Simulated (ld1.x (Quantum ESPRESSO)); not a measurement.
Configuration tests for Br (Z = 35) (TM)

Br, norm-conserving Troullier–Martins (Kleinman–Bylander form), made with ld1.x (Quantum ESPRESSO) 7.5 (PBE, scalar-relativistic). Core [Ne], reference 3s2 3p6 3d10 4s2 4p5. Waves: 3p (bound): rc 0.60 bohr; 3d (bound): rc 0.80 bohr; 3s (bound): rc 0.50 bohr. Local part: the s channel. Core correction: Bessel-smoothed model core, default radius (core density twice the valence density).

Occupied shells without a wave of their own: 4p, 4s. They enter only through the test configuration that unscreens the potential, and ld1.x also counts them in the model core charge.

Energies are relative to the spin-unpolarised reference configuration 3s2 3p6 3d10 4s2 4p5; without spin polarisation the order of configurations can differ from experiment.

ld1.x takes every shell without a wave as core, so the model core holds the 4p, 4s electrons as well and exchange and correlation see them twice. This cancels in the reference configuration, but the file is broken for other ones, and its errors say nothing about a proper core correction.

```csv
valence configuration,charge,ΔE all-electron (eV),error AE − PS (meV)
3s2 3p6 3d10 4s2 4p4,+1,12.554,-162
3s2 3p6 3d10 4s2 4p3,+2,35.314,-606
3s2 3p6 3d10 4s2 4p2,+3,69.297,-1392
3s2 3p6 3d10 4s2 4p1,+4,115.321,-2603
3s2 3p6 3d9 4s2 4p5,+1,78.443,-75
3s2 3p6 3d10 4s1 4p5,+1,25.558,-332
3s2 3p6 3d9 4s2 4p6,0,64.311,+9.1
```

Timing: the calculation behind this took 2.3 s (wall time) on one thread (processor not recorded).
